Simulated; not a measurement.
Results of a calculation; reference values are marked as such.
Species: K II. Configuration: [Ar] (the NIST ground configuration).

Level of theory: non-relativistic Kohn-Sham, SOGGA, spin-polarised, spherical densities, point nucleus (a radial shooting solver on a logarithmic mesh with Libxc functionals).

Energy parts (hartree):
| part | energy |
|---|---|
| total | -598.62864 |
| kinetic | 597.99430 |
| electron-nucleus | -1417.72856 |
| Hartree | 253.25603 |
| exchange-correlation | -32.15041 |

Orbitals (lengths in bohr, moments of r in powers of bohr; <r^-3> diverges for s and p1/2):
\begin{tabular}{lrrrrr}
orbital & occ. & eigenvalue (hartree) & <r^-3> & <r^4> & <r> \\ \hline
1s & 2 & -128.8359 & - & 0.0002056 & 0.08163 \\
2s & 2 & -13.07914 & - & 0.05813 & 0.3904 \\
2p & 6 & -10.49701 & 151.8 & 0.04924 & 0.3516 \\
3s & 2 & -1.50393 & - & 5.843 & 1.274 \\
3p & 6 & -0.90954 & 14.25 & 10.59 & 1.428 \\
\end{tabular}

The highest occupied level is 3p at -24.750 eV. Summed over all electrons, <r^2> = 19.56 bohr^2, which gives a Langevin (diamagnetic) susceptibility term of -15.5 x 10^-6 cm^3/mol. The density falls to 0.001 e/bohr^3 at r = 3.31 bohr. For comparison, the ionisation energy in NIST's Atomic Spectra Database is 31.625 eV (measured). In exact Kohn-Sham theory the highest level is minus the ionisation energy, but local and semilocal functionals leave it too shallow, through self-interaction and a potential that decays too fast; potentials with the right tail come closer.

Run on one thread of a shared host, so times are rough (AMD EPYC 7R43 64-Core Processor): 0.1 s of CPU time, 0.1 s wall, 14 iterations on 2476 mesh points.
